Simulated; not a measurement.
Z-matrix (Å, degrees):
```
C
C 1 1.573
Al 1 1.922 2 64.7
O 1 1.402 2 113.6 3 -129.4
H 1 1.099 2 108.8 3 105.2
H 2 1.087 1 117.7 3 -134.2
H 2 1.097 1 109.1 3 100.0
Cl 3 2.083 1 160.0 2 -173.8
H 4 0.961 1 108.4 2 166.0
```

Charge 0, multiplicity 1.

(1) List the r2SCAN/def2-TZVPP orbital energies in eV. (An estimate is asked.)

Results:

(1) The program gave: Occupied: -2753.57, -1517.72, -515.79, -274.24, -272.66, -254.96, -193.47, -193.39, -193.36, -111.21, -71.56, -71.32, -71.31, -26.89, -21.44, -19.26, -15.06, -13.11, -11.73, -10.56, -10.18, -9.26, -8.83, -8.76, -7.49, -6.98, -4.93. Lowest empty: -1.67, -1.54, 0.55, 1.25, 1.88, 2.34, 2.95, 3.23.
